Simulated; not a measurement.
At3+, 82 electrons, occupied as [Xe] 4f13.5 5d10 6p4.5 (fractional occupations, a model configuration).

All-electron calculation, Dirac Kohn-Sham, BLYP, spin-unpolarised, spherical densities, point nucleus; open shells are shared between the two j in proportion to 2j + 1. Program: a radial shooting solver on a logarithmic mesh with Libxc functionals.

Energy parts (eV):
total: -623738.21
kinetic: 736816.05
electron-nucleus: -1583988.93
Hartree: 234729.06
exchange-correlation: -11294.39

Orbitals (lengths in bohr, moments of r in powers of bohr; r(max) is where P^2 peaks; r(90%) holds 90 % of the orbital's charge):
orbital     occ.  eigenvalue (eV)       <r^4>  r(90%)    r(max)      <r^2>
1s1/2          2        -95812.59   2.948e-07  0.0281  0.009288  0.0003248
2s1/2          2        -17390.92  0.00004160   0.100   0.05453   0.004850
2p1/2          2        -16723.08  0.00002433  0.0872   0.03964   0.003394
2p3/2          4        -14121.77  0.00004101  0.0995   0.04771   0.004571
3s1/2          2        -4278.279    0.001493   0.244    0.1535    0.03139
3p1/2          2        -3976.529    0.001286   0.235    0.1428    0.02843
3p3/2          4        -3390.102    0.001885   0.259    0.1590    0.03470
3d3/2          4        -2900.155    0.001222   0.233    0.1231    0.02632
3d5/2          6        -2776.907    0.001368   0.239    0.1275    0.02801
4s1/2          2        -1041.508     0.03174   0.520    0.3436     0.1485
4p1/2          2        -909.2421     0.03308   0.526    0.3406     0.1498
4p3/2          4        -762.1650     0.04734   0.575    0.3729     0.1796
4d3/2          4        -548.1868     0.05266   0.593    0.3627     0.1836
4d5/2          6        -520.7059     0.05842   0.608    0.3723     0.1936
4f5/2    5.78571        -242.0241     0.07573   0.647    0.3242     0.2011
4f7/2    7.71429        -235.4402     0.07989   0.656    0.3286     0.2067
5s1/2          2        -225.0742      0.6702    1.11    0.7335     0.6870
5p1/2          2        -177.4205      0.8586    1.18    0.7630     0.7691
5p3/2          4        -146.7645       1.262    1.30    0.8362     0.9311
5d3/2          4         -78.4266       2.693    1.58    0.9372      1.311
5d5/2          6         -74.2448       3.046    1.63    0.9638      1.393
6p1/2        1.5         -38.1340       31.43    2.92     1.831      4.644
6p3/2          3         -33.4921       45.93    3.21     2.022      5.630

The highest occupied level is 6p3/2 at -33.492 eV. Summed over all electrons, <r^2> = 50.63 bohr^2, which gives a Langevin (diamagnetic) susceptibility term of -40.1 x 10^-6 cm^3/mol. The density falls to 0.001 e/bohr^3 at r = 3.92 bohr.

Cost: the calculation behind this took 0.2 s (wall time) on one thread (processor not recorded).
